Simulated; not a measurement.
C5H5, charge +1, singlet, geometry from GFN2-xTB (a state made from the parent by changing its charge), with bond 7-3 at 2.4 times its length; CASSCF(2,4)/STO-3G.

Input for the program:
Input:
```yaml
crystal:
  periodic: [false, false, false]
  atoms:
    - {symbol: C, position_ang: [-0.53056074, -0.86451378, 0.14271361]}
    - {symbol: C, position_ang: [0.60850734, -1.17908760, -0.35045678]}
    - {symbol: C, position_ang: [1.06006751, 0.25673200, -0.26805302]}
    - {symbol: C, position_ang: [0.08157245, 1.12180906, 0.08957584]}
    - {symbol: C, position_ang: [-1.19982402, 0.37426558, 0.35742304]}
    - {symbol: H, position_ang: [1.18532728, -2.03433738, -0.63089621]}
    - {symbol: H, position_ang: [3.56010853, 0.76137957, -0.70869955]}
    - {symbol: H, position_ang: [0.18296183, 2.18150806, 0.24696645]}
    - {symbol: H, position_ang: [-2.00316429, 0.57811444, -0.35639458]}
    - {symbol: H, position_ang: [-1.58545116, 0.55248159, 1.36476393]}
basis:
  gaussian:
    orbitals: STO-3G
hamiltonian:
  xc: hf
total_charge: 1
magnetization: {spin_polarized: false}
correlation: {active_space: {window: {electrons: 2, orbitals: 4}}}
```

Problem. What does the program print? Leave out banner, timings and long lists.

Solution. 
```
Functional definition: HF
421 factors; integrals over basis functions are off by at most 4.9e-5 eV
mean field evaluation 1: about -5144.9660 eV, gradient 1.9e1 eV
mean field evaluation 2: about -5145.1577 eV, gradient 1.9e1 eV
mean field evaluation 4: about -5148.0052 eV, gradient 4.6e0 eV
mean field evaluation 8: about -5148.1677 eV, gradient 1.8e-1 eV
mean field evaluation 16: about -5144.8219 eV, gradient 1.1e0 eV
mean field evaluation 32: about -5147.6552 eV, gradient 5.0e0 eV
mean field -5148.16345978 eV, -189.1915175963 hartree, gradient 2.2e-6 eV, S^2 0.000000; 3 other end points of the search recorded, 0 dependent functions left out
reference -5148.16345978 eV, -189.1915175963 hartree; 17, 17 occupied and 13, 13 virtual orbitals, 421 factors
state -5152.20628154 eV, -189.3400885556 hartree
Total energy: -5152.20628154 eV, -189.3400885556 hartree
```
